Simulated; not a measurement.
The numbers below are computed, except where a source is named.
Ra+, configuration [Rn] 7s1. Level of theory: scalar-relativistic Kohn-Sham, r2SCAN, spin-unpolarised, spherical densities, finite nucleus; meta-GGA in the generalised Kohn-Sham scheme; Fermi nuclear charge, rms radius 5.7211 fm (a radial shooting solver on a logarithmic mesh with Libxc functionals).

Radial electron density D(r) = 4 pi r^2 rho(r):

r (bohr),D(r) (e/bohr)
0.0009263,15.79
0.001096,19.84
0.001286,24.53
0.001521,30.44
0.001785,37.13
0.002112,45.32
0.002478,54.26
0.002931,64.73
0.00344,75.54
0.004069,87.35
0.004775,98.45
0.005604,108.7
0.006629,117.5
0.007779,123.1
0.009203,125.5
0.0108,124.1
0.01277,119.7
0.01499,114.4
0.01773,110.8
0.02081,112.2
0.02462,121.0
0.02889,136.0
0.03417,154.2
0.0401,167.4
0.04706,170.2
0.05567,160.3
0.06533,144.8
0.07728,134.5
0.09069,139.0
0.1073,154.3
0.1259,162.7
0.1489,150.0
0.1748,121.9
0.2067,98.71
0.2426,98.43
0.2847,110.7
0.3368,112.3
0.3952,92.71
0.4675,63.11
0.5487,43.47
0.649,35.66
0.7616,32.36
0.901,26.23
1.057,18.63
1.251,12.37
1.468,9.066
1.736,7.038
2.038,5.231
2.391,3.394
2.828,1.847
3.319,0.9599
3.926,0.5212
4.608,0.3271
5.451,0.1893
6.396,0.09048
7.566,0.03027
8.879,0.007457
10.5,0.001124
12.33,0.0001188

D(r) has 4 maxima, at r = 0.00935, 0.0452, 0.126, 0.313 bohr, and minima at 0.0185, 0.0798, 0.224 bohr, inside which lie 1.85, 10.90, 30.08 electrons.

Run time: the run behind this took 0.17 s on one thread (processor not recorded).
